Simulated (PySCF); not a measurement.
Screening by computed properties: pick the candidate that meets the target.

All species are isolated and taken at one optimised geometry (atoms past krypton carry core potentials, spin–orbit coupling is left out). Electronic properties by PySCF.

Question: Wanted: HOMO–LUMO gap below 5 eV (B3LYP/def2-SVPD) and lowest singlet excitation below 5.3 eV (TDDFT B3LYP/def2-SVPD), at PBE0-D3(BJ)/def2-SVP geometries. Which candidate meets both?
A. `N[c-]12->[Hf+]345([Cl])([Cl])([Cl])<-[cH]([cH]->3[cH]->41)[cH]->52`
B. `C[Te](C)->[Al]([F])([F])[F]`
C. `C=C[C@H]1C=C[CH2][Ge@H]1[C]#C`
D. `CC1=CCP(C(F)(F)F)C1`

Answer: A. Computed values:
```csv
species,HOMO–LUMO gap,lowest singlet excitation
N[c-]12->[Hf+]345([Cl])([Cl])([Cl])<-[cH]([cH]->3[cH]->41)[cH]->52,4.72 eV,3.80 eV
C[Te](C)->[Al]([F])([F])[F],6.04 eV,4.97 eV
C=C[C@H]1C=C[CH2][Ge@H]1[C]#C,6.31 eV,5.66 eV
CC1=CCP(C(F)(F)F)C1,6.82 eV,5.91 eV
```

Question: Wanted: static isotropic polarisability above 110 au (B3LYP/def2-SVPD) and HOMO energy above -6.6 eV (B3LYP/def2-SVPD), at PBE0-D3(BJ)/def2-SVP geometries. Which candidate meets both?
A. `C=C[C@H]1C=C[CH2][Ge@H]1[C]#C`
B. `CC1=CCP(C(F)(F)F)C1`
C. `C[Te](C)->[Al]([F])([F])[F]`
D. `N[c-]12->[Hf+]345([Cl])([Cl])([Cl])<-[cH]([cH]->3[cH]->41)[cH]->52`

Answer: D. Computed values:
```csv
species,static isotropic polarisability,HOMO energy
C[Te](C)->[Al]([F])([F])[F],85.9 au,-7.79 eV
CC1=CCP(C(F)(F)F)C1,96.2 au,-6.93 eV
C=C[C@H]1C=C[CH2][Ge@H]1[C]#C,122.9 au,-6.70 eV
N[c-]12->[Hf+]345([Cl])([Cl])([Cl])<-[cH]([cH]->3[cH]->41)[cH]->52,141.8 au,-6.55 eV
```

Time and hardware: 4 timed runs behind this (TDDFT B3LYP/def2-SVPD; inputs of 13 to 19 atoms) needed 3.2 to 8.5 min of wall time each, on one thread of various Arm Neoverse and Intel Xeon processors. The hosts were shared with other jobs, which can slow a run.
